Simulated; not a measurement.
`C#CBBC` + H–F → `C#CBF` + `BC` at 700 K and 1 bar (cleavage of the B–B bond).

Program: an electronic-structure code. Geometries: PBE0-D4/def2-TZVP. ΔE: electronic, gas phase. CCSD(T)/CBS is the MP2 limit (def2-TZVPP, def2-QZVPP) plus CCSD(T) − MP2 in def2-TZVPP, frozen cores. This one scheme is used for every species. Each species was taken in one conformer, which may not be the lowest.

```json
{"species": "`C#CBBC`", "CCSD(T)/CBS energy (Eh)": "-167.26726", "H − E (kJ/mol)": "287.5", "S (J/(mol·K))": "461.9"}
{"species": "H–F", "CCSD(T)/CBS energy (Eh)": "-100.39570", "H − E (kJ/mol)": "45.2", "S (J/(mol·K))": "198.5"}
{"species": "`C#CBF`", "CCSD(T)/CBS energy (Eh)": "-201.88373", "H − E (kJ/mol)": "137.5", "S (J/(mol·K))": "349.3"}
{"species": "`BC`", "CCSD(T)/CBS energy (Eh)": "-65.83255", "H − E (kJ/mol)": "189.6", "S (J/(mol·K))": "311.0"}
```

H − E and S are ideal-gas, rigid-rotor, harmonic terms from PBE0-D4/def2-TZVP, for one conformer and one mirror image of each species. 1 Eh = 2625.50 kJ/mol, R = 8.31446 J/(mol·K).

Question: By hand: ΔE, ΔH, ΔS and ΔG.

Answer: ΔE = (-201.88373) + (-65.83255) − (-167.26726) − (-100.39570) = -0.05332 Eh = -140.0 kJ/mol. Δ(H − E) = 137.5 + 189.6 − 287.5 − 45.2 = -5.6, so ΔH = -145.6 kJ/mol. ΔS = 349.3 + 311.0 − 461.9 − 198.5 = -0.1 J/(mol·K). ΔG = -145.6 − 700 × (-0.1)/1000 = -145.5 kJ/mol.

Question: By hand: the equilibrium constant, and the temperature at which ΔG would vanish if ΔH and ΔS stayed fixed.

Answer: log₁₀ K = −ΔG/(RT ln 10) = 10.9. ΔG = 0 at ΔH/ΔS = 1456000 K, far beyond where these terms or the molecules hold.

The number of gas molecules stays the same, so ΔS is small and ΔH decides. A doubt of 5 kJ/mol in ΔE shifts log₁₀ K by 0.4 here. Other conformers and mirror images would add mixing entropy, several J/(mol·K) or more a flexible species. These are equilibria of isolated gas molecules and say nothing of rates. Largest T1 diagnostic: 0.015 (customary marks: 0.02 for closed shells, 0.045 for open ones).

Wall-clock times of runs on species here (2 to 11 atoms): PBE0-D4/def2-TZVPP single point (4 runs), 0.15 to 7.5 s each; PBE0-D4/def2-TZVP relaxation (4 runs), 0.76 s to 2 min each; CCSD(T)/def2-TZVPP single point (4 runs), 0.25 s to 9.9 min each; MP2/def2-QZVPP single point (2 runs), 6.5 to 75 s each. They ran on 2 threads of Intel Xeon at 2.5 GHz (where recorded). Some hosts were shared with other jobs. The program was a development build.
